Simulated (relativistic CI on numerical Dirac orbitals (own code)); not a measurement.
Method of calculation: Dirac-Coulomb-Breit CI, orbitals from a KLI potential per configuration, a model potential for QED, unscaled Slater integrals (own radial code, finite nucleus).

The strongest absorption lines from the ground level of an ion, among the configurations computed and to levels below about 498 eV (vacuum wavelength in Å, gf): 28.100 (5.6), 28.221 (2.9), 28.288 (0.99), 28.362 (2.7), 28.448 (0.62), 28.503 (3.6), 28.809 (1.3), 34.480 (0.53).

Q: Which ion is it?
A. Rf⁶³⁺
B. Es⁵⁸⁺
C. Mt⁶⁸⁺
D. Es⁶⁰⁺

A: B. Es⁵⁸⁺ has 41 electrons and the ground level 4s2.4p6.4d5 2D_5/2; the strongest line goes to 4s2.4p6.4d4.4f 2F°_5/2. The pattern of lines fixes the number of electrons, and along that sequence the line energies rise steadily with the charge (about as its square where n changes within one kind of shell, about linearly where n is kept but much faster in heavy ions where fine structure, which grows about as Z⁴, sets the gap, and irregularly where shells cross), which fixes Z. Configurations outside the model, such as inner-shell arrays, can give stronger lines. At this charge energies of transitions that change n are usually good to better than 1 %, and those within a shell (Δn = 0) to a few per cent.

LS names give the leading component of a level, which can be under half, so a name can repeat, a term be missing and a line seem to break the LS rules.

Time and hardware: the run behind this took 1.4 s of wall time on one thread of Intel Xeon Platinum 8375C (Ice Lake). The host was shared with other jobs, which can slow a run.
